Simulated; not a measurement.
Results at the PBE0-D4/def2-TZVP geometry: size of the dipole moment (B3LYP/def2-TZVPP) 2.02 D; HOMO–LUMO gap (PBE/def2-TZVPP) 7.05 eV; size of the dipole moment (PBE/def2-TZVPP) 1.94 D.

Each molecule was computed in one conformer, which needn't be the lowest.

Q: Which molecule gave them?
A. `C=C[Si](N)(N)F`
B. `F[SiH](Cl)Cl`
C. `C=C[Si](O)(O)O[SiH3]`
D. `CO[Si](F)(Cl)Cl`

A: D. The others give `C=C[Si](N)(N)F`: 1.73, 4.68, 1.72; `C=C[Si](O)(O)O[SiH3]`: 1.25, 5.43, 1.18; `F[SiH](Cl)Cl`: 1.01, 7.49, 0.92.

B3LYP here is the variant with VWN-RPA as its local correlation; programs differ in this.

Wall-clock times of runs on species here: PBE0-D4/def2-TZVP vibrational analysis (2 runs), 53 s to 1.7 min each. They ran on 2 to 4 threads (processor not recorded). Development build of the program.
